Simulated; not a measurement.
Reactions of C2H7NSSi (`C=CS[SiH2]N`).

Gas-phase electronic energies from the program, PBE0-D4/def2-TZVP geometries. CBS: MP2 limit from def2 TZ/QZ plus the TZ coupled-cluster correction, frozen cores. This one scheme is used for every species. Functionals use def2-TZVPP. def2 core potentials past Kr. For Ge, Se, Sn outer-core shells are correlated without core-valence functions, which leaves a few kJ/mol of doubt a bond. Scalar relativity is left out up to krypton. Each species was taken in one conformer, which may not be the lowest.

```tsv
reaction	B2PLYP (kJ/mol)	ωB97M-V (kJ/mol)	PBE0-D4 (kJ/mol)
`C=CS[SiH2]N` + `[OH][SnH3]` → `N[SiH2][O][SnH3]` + `C=CS`	-63	-63	-52
`C=CS[SiH2]N` + `N=C(N)[SiH3]` → `N=C(N)[SiH2]N` + `C=CS[SiH3]`	0	-2	-2
`C=CS[SiH2]N` + `F[Si](F)(F)[SeH]` → `C=C[Se][Si](F)(F)F` + `N[SiH2]S`	6	4	7
`C=CS[SiH2]N` + `N=C(F)S` → `N=C(F)S[SiH2]N` + `C=CS`	0	-1	1
`C=CS[SiH2]N` + `N[SiH](O)F` → `N[SiH2]O[SiH](N)F` + `C=CS`	-61	-60	-50
`C=CS[SiH2]N` + `[OH][GeH3]` → `N[SiH2][O][GeH3]` + `C=CS`	-59	-55	-44
`C=CS[SiH2]N` → `C[SiH2]NC=S`	-4	-3	-6
`C=CS[SiH2]N` → `SC[SiH]1CN1`	161	148	143
`C=CS[SiH2]N` + `C[SiH](F)S` → `N[SiH2][SiH](F)S` + `C=CSC`	131	134	121
`C=CS[SiH2]N` → `C[SiH]1NCS1`	-24	-38	-45
```

Problem. Give the CCSD(T)/CBS values in the same order. (An estimate is asked.)

Solution. Computed: -63, -1, 4, 1, -58, -54, 4, 157, 132, -31 kJ/mol.

Largest T1 diagnostic: 0.016, for `C[SiH2]NC=S`.

Wall times of runs on species here (6 to 13 atoms): PBE0-D4/def2-TZVPP single point (22 runs), 0.4 to 6 s each on 2 to 4 threads, plus one NVIDIA H100 GPU for 2 of the runs; CCSD(T)/def2-TZVPP single point (22 runs), 2.5 s to 6.7 min each on 2 to 4 threads, plus one NVIDIA H100 GPU for 3 of the runs. They ran on various AMD EPYC, Arm Neoverse and Intel Xeon processors (where recorded). Some hosts and some GPUs were shared with other jobs. The program was a development build.
